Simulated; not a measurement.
Consider the redistribution: `[OH][Zn][B](F)F` + `C#C[SeH]` → `C#CB(F)F` + `[OH][Zn][SeH]`.

Isolated molecules relaxed with PBE0-D4/def2-TZVP; ΔE leaves out vibrations. CCSD(T)/CBS adds triple-zeta CCSD(T) − MP2 to the extrapolated MP2 energy (def2 sets, frozen cores). Functionals use def2-TZVPP. For Se outer-core shells are correlated without core-valence functions, which leaves a few kJ/mol of doubt a bond. Scalar relativity is left out up to krypton. Each species was taken in one conformer, which may not be the lowest.

| level | ΔE (eV) |
| --- | --- |
| r2SCAN | -2.02 |
| CAM-B3LYP | -1.99 |
| CCSD/def2-SVP | -2.17 |
| SCS-MP2/def2-TZVPP | -1.99 |

Question: What does CCSD(T)/CBS give? (Best estimate.)

Answer: Computed: -2.11 eV. The listed levels differ from it by 0.09, 0.12, -0.06, 0.12 eV.

Largest T1 diagnostic among the species: 0.016.

From r2SCAN to r2SCAN0 (25 % exact exchange), in def2-TZVPP and without D4, ΔE moves by −0.09 eV. In def2-TZVPP, CCSD(T) changes the Hartree–Fock value by +0.38 eV (the triples alone add +0.05 eV) and MP2 changes it by +0.38 eV.

CCSD(T)/CBS has its own doubt, a few kJ/mol and more with outer-core shells, so smaller differences from it don't rank the levels.

Wall-clock times of runs on species here (5 to 6 atoms): CCSD(T)/def2-SVP single point (2 runs), 1.4 to 1.8 s each on 2 threads; PBE0-D4/def2-TZVP vibrational analysis (4 runs), 31 to 88 s each on 2 to 4 threads. They ran on AMD EPYC 7B13 or Arm Neoverse V1 (where recorded). Some hosts were shared with other jobs. The program was a development build.
